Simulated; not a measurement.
Po+, configuration [Xe] 4f13 5d10 6s2 6p4 (not the ground configuration).

All-electron calculation, Dirac Kohn-Sham, PBE, spin-unpolarised, spherical densities, finite nucleus; open shells fill j = l - 1/2 first; Fermi nuclear charge, rms radius 5.5628 fm. Program: a radial shooting solver on a logarithmic mesh with Libxc functionals.

Energy parts (hartree):
part                       energy
total                 -22233.6787
kinetic                26091.8228
electron-nucleus      -56365.3858
Hartree                 8445.3657
exchange-correlation    -405.4814

Orbitals (lengths in bohr, moments of r in powers of bohr):
orbital,occ.,eigenvalue (hartree),<r>,<1/r>
1s1/2,2,-3420.066,0.01554,105.1
2s1/2,2,-617.7039,0.06468,26.11
2p1/2,2,-594.0909,0.05292,26.08
2p3/2,4,-503.8434,0.06209,20.52
3s1/2,2,-150.8631,0.1681,9.568
3p1/2,2,-140.1120,0.1587,9.482
3p3/2,4,-119.8364,0.1754,8.026
3d3/2,4,-102.1645,0.1521,7.926
3d5/2,6,-97.88403,0.1571,7.607
4s1/2,2,-35.90805,0.3691,4.086
4p1/2,2,-31.19733,0.3694,3.978
4p3/2,4,-26.12761,0.4037,3.477
4d3/2,4,-18.45153,0.4057,3.287
4d5/2,6,-17.50074,0.4165,3.176
4f5/2,6,-7.53019,0.4200,2.867
4f7/2,7,-7.30455,0.4257,2.825
5s1/2,2,-6.98662,0.8002,1.745
5p1/2,2,-5.29986,0.8458,1.629
5p3/2,4,-4.25734,0.9295,1.444
5d3/2,4,-1.84196,1.110,1.189
5d5/2,6,-1.70300,1.145,1.147
6s1/2,2,-0.99094,1.951,0.6658
6p1/2,2,-0.60497,2.301,0.5579
6p3/2,2,-0.48806,2.593,0.4886

The highest occupied level is 6p3/2 at -13.281 eV. The density falls to 0.001 e/bohr^3 at r = 4.31 bohr.

The calculation behind this took 0.18 s on one thread (processor not recorded).
